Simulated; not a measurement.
Reactions of C$_{2}$H$_{3}$F$_{2}$NSi (`C=C=N[SiH](F)F`).

Program: an electronic-structure code. Geometries: PBE0-D4/def2-TZVP. ΔE: electronic, gas phase. CBS: MP2 limit from def2 TZ/QZ plus the TZ coupled-cluster correction, frozen cores. This one scheme is used for every species, atoms too. Open shells (•) are unrestricted, without spin–orbit coupling. Spin–orbit coupling would lower the free atoms: a little for C, F, Si. Each species was taken in one conformer, which may not be the lowest.

(1) Order these by ΔE at CCSD(T)/CBS, lowest first. (An estimate is asked.)
A. `C=C=N[SiH](F)F` + `N[SiH2]F` → `F[SiH2]N[SiH](F)F` + `C=C=N`
B. `C=C=N[SiH](F)F` → 2 C• + 2 F• + 3 H• + N• + Si•
C. `C=C=N[SiH](F)F` → `CC1=N[Si]1(F)F`
D. `C=C=N[SiH](F)F` + `BN` → `BN[SiH](F)F` + `C=C=N`
E. `C=C=N[SiH](F)F` + `O[SiH](O)[SiH2]Cl` → `O[SiH](O)[SiH](F)F` + `C=C=N[SiH2]Cl`
F. `C=C=N[SiH](F)F` + H₂O → `O[SiH](F)F` + `C=C=N`
G. `C=C=N[SiH](F)F` + `O[SiH2]O` → `O[SiH2]O[SiH](F)F` + `C=C=N`

Largest T1 diagnostic: 0.015, for `C=C=N`.

Results:

(1) G (-0.65 eV), F (-0.45 eV), A (-0.04 eV), D (+0.12 eV), E (+0.21 eV), C (+0.82 eV), B (+40.65 eV).

Wall-clock times of runs on species here: PBE0-D4/def2-TZVP vibrational analysis (9 runs), 0.8 s to 2.6 min each. They ran on 2 to 4 threads of various Arm Neoverse and Intel Xeon processors (where recorded). Some shared hosts; development build.
